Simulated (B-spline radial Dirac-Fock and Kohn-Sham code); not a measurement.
**How the levels of americium move as electrons are removed**

The computed values come from a B-spline atomic structure program: Dirac-Fock (average of configuration) total-energy differences with a finite nucleus, the Breit interaction including its frequency dependence, and self-energy and vacuum-polarisation corrections. Each ion is free and in its tabulated ground configuration. Electron correlation is not included.

Reference: Am¹⁸⁺, [Xe] 4f14 5d9, with 4s 2000.1 eV, 4p1/2 1821.7 eV, 5s 727.5 eV, 5p3/2 580.0 eV, 5d 457.6 eV. Shifts from it, in eV (a dash: the subshell is empty, belongs to an open shell averaged over j, or its hole state is left out as unreliable):

```tsv
ion	configuration	4s	4p1/2	5s	5p3/2	5d
Am¹⁹⁺	[Xe] 4f14 5d8	?	?	?	?	?
Am²⁰⁺	[Xe] 4f14 5d7	+70.5	+70.4	+62.0	+58.4	+58.7
Am²¹⁺	[Xe] 4f14 5d6	+106.6	+106.5	+93.7	+88.2	+88.7
Am²²⁺	[Xe] 4f14 5d5	+143.4	+143.2	+125.7	+118.4	+119.1
Am²³⁺	[Xe] 4f14 5d4	+180.7	+180.6	+158.2	+149.0	+149.9
Am²⁴⁺	[Xe] 4f14 5d3	+218.6	+218.5	+191.1	+179.9	+181.1
Am²⁵⁺	[Xe] 4f14 5d2	+257.2	+257.0	+224.4	+211.2	+212.8
Am²⁶⁺	[Xe] 4f14 5d1	+296.3	+296.0	+258.0	+242.9	+244.8
Am²⁷⁺	[Xe] 4f14	+335.9	+335.7	+292.0	+275.0	–
```

Task: Give the missing shifts for Am¹⁹⁺.

Result: 4s +34.9, 4p1/2 +34.9, 5s +30.8, 5p3/2 +29.0, 5d +29.1 (eV).
